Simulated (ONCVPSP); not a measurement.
## Before and after: ONCV potential for Fm

| Quantity | Value |
| --- | --- |
| Element | fermium |
| Generator | ONCVPSP 4.0.1 |
| Type | optimised norm-conserving Vanderbilt (ONCV) |
| Functional | PBE |
| Relativity | scalar-relativistic |
| Frozen core | [Xe] 4f14 5d10 |
| Valence charge | 22 |
| Reference configuration | 5f12 6s2 6p6 7s2 |
| Partial waves | 6s+7s: rc 2.45 bohr, ncon 5, nbas 9, qcut 4.1 1/bohr, 2 projectors; 6p: rc 2.50 bohr, ncon 5, nbas 9, qcut 5.5 1/bohr, 1 projector; d scattering state at 0.29 Ha: rc 2.40 bohr, ncon 4, nbas 9, qcut 4 1/bohr, 1 projector; 5f: rc 1.20 bohr, ncon 4, nbas 8, qcut 16.5 1/bohr, 2 projectors, debl 2.3 Ha |
| Local potential | polynomial inside 1.05 bohr (lpopt 5, dvloc0 1 Ha) |
| Core correction | Teter function, fcfact 2.75, rcfact 1.7 |

In the d channel the program set the typed energies aside and used 0.050 Ha.

All-electron outer shells of the reference configuration (PBE, scalar-relativistic, ld1.x):

```
shell  level (eV)  outermost node (bohr)  outermost maximum (bohr)
   6s      -60.07                   0.66                      1.14
   6p      -24.90                   0.76                      1.39
   5f       -4.97                   0.37                      0.82
   7s       -4.05                   1.50                      3.18
```

Change: core correction Teter function, fcfact 5.7, rcfact 1.7.

Cutoffs: the cutoffs (Ha) at which the residual kinetic energy of the hardest occupied pseudo-wave falls to 1 and 0.1 mHa per electron; they do not see the model core or the augmentation charge, which bear on the density cutoff. Errors are all-electron minus pseudo energies relative to the spin-unpolarised reference configuration.

How do hardness, ghosts and transferability respond?

The potential gets neither clearly harder nor softer (88 Ha and 102 Ha → 88 Ha and 102 Ha); both files keep a bound ghost (p, s); of the 3 tests that both files solve, the error grows in 2 and shrinks in 0 by more than 15 % and 0.3 meV (median size 8.7 → 23.2 meV). A model core, the more so a compact one, raises the density cutoff, which this test does not measure.

```tsv
quantity	base	changed
cutoff, loose	88 Ha	88 Ha
cutoff, tight	102 Ha	102 Ha
bound ghosts	s, p	s, p
GHOST(+) flags under 300 eV	d at 11.7 eV	d at 11.7 eV
tests with a reliable result	3 of 4	3 of 4
error for 5f12 6s2 6p6 7s1, meV [ΔE 6.74 eV]	-5.6	-6.2
error for 5f12 6s2 6p6 7s0, meV [ΔE 19.37 eV]	-18	-23
error for 5f11 6s2 6p6 7s0, meV [ΔE 46.53 eV]	-8.7	-32
s: phases at 2.49 bohr within 0.05 rad from the reference energy up to (Ha; the scan ends near 5)	3.2	3.2
p: phases at 2.54 bohr within 0.05 rad from the reference energy up to (Ha; the scan ends near 5)	0.5	0.5
d: phases at 2.43 bohr within 0.05 rad from the reference energy up to (Ha; the scan ends near 5)	0.4	0.4
f: phases at 1.22 bohr within 0.05 rad from the reference energy up to (Ha; the scan ends near 5)	to the end of the scan	to the end of the scan
rms error of d²Exc/dni dnj with the model core, mHa	2.43	3.83
```

 A true bound ghost makes a file unfit for plane-wave use even where its test errors are small: the radial tests pick states by their node count and pass the ghost by.

Run times: of two timed runs behind this, the shorter needed 5.2 s of wall time and the longer 5.3 s, on one thread (processor not recorded).
